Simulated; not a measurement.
Input (CCSD(T)/cc-pVTZ):

Input:
```yaml
crystal:
  periodic: [false, false, false]
  atoms:
    - {symbol: O, position_ang: [-1.36687604, 0.55831406, -0.03290379]}
    - {symbol: Se, position_ang: [0.00828182, -0.28161326, 0.00618097]}
    - {symbol: O, position_ang: [1.33167830, 0.63854228, 0.00663467]}
basis:
  gaussian:
    orbitals: cc-pVTZ
magnetization: {spin_polarized: false}
correlation: {method: ccsd_t, electrons: outside_noble_gas}
```

Output:

```
Functional definition: HF
integrals: 0.12 GiB planned
654 factors; integrals over basis functions are off by at most 7.1e-4 eV
mean field: 0.31 GiB planned
mean field evaluation 1: about -69371.7838 eV, gradient 5.2e1 eV
mean field evaluation 2: about -69371.9295 eV, gradient 5.3e1 eV
mean field evaluation 4: about -69377.1007 eV, gradient 2.7e0 eV
mean field evaluation 8: about -69377.1524 eV, gradient 2.7e-1 eV
mean field evaluation 16: about -69372.6606 eV, gradient 5.1e1 eV
mean field -69377.15308370 eV, -2549.5633503025 hartree, gradient 5.6e-6 eV, S^2 0.000000; 0 other end points of the search recorded, 0 dependent functions left out; unrestricted orbitals would lower it
16 core orbitals not correlated
reference -69377.15308370 eV, -2549.5633503025 hartree; 9, 9 occupied and 78, 78 virtual orbitals, 654 factors
second order -18.15559218 eV of doubles, -0.00000000 eV of singles
coupled cluster: 0.24 GiB planned
cycle   1  -16.62508615 eV  change     1.5e0 eV  update   1.9e-1
cycle   2  -17.45964186 eV  change   -8.3e-1 eV  update   9.4e-2
cycle   3  -17.66504985 eV  change   -2.1e-1 eV  update   3.1e-2
cycle   4  -17.63511333 eV  change    3.0e-2 eV  update   1.1e-2
cycle   5  -17.63562292 eV  change   -5.1e-4 eV  update   4.5e-3
cycle   6  -17.63631883 eV  change   -7.0e-4 eV  update   1.2e-3
cycle   7  -17.63507116 eV  change    1.2e-3 eV  update   5.1e-4
cycle   8  -17.63496562 eV  change    1.1e-4 eV  update   1.5e-4
cycle   9  -17.63508136 eV  change   -1.2e-4 eV  update   5.5e-5
cycle  10  -17.63503769 eV  change    4.4e-5 eV  update   2.6e-5
cycle  11  -17.63503488 eV  change    2.8e-6 eV  update   9.7e-6
coupled cluster: 0.24 GiB planned
perturbative correction -1.03983755 eV, -0.0382133250 hartree
Total energy: -69395.82795612 eV, -2550.2496392059 hartree
```
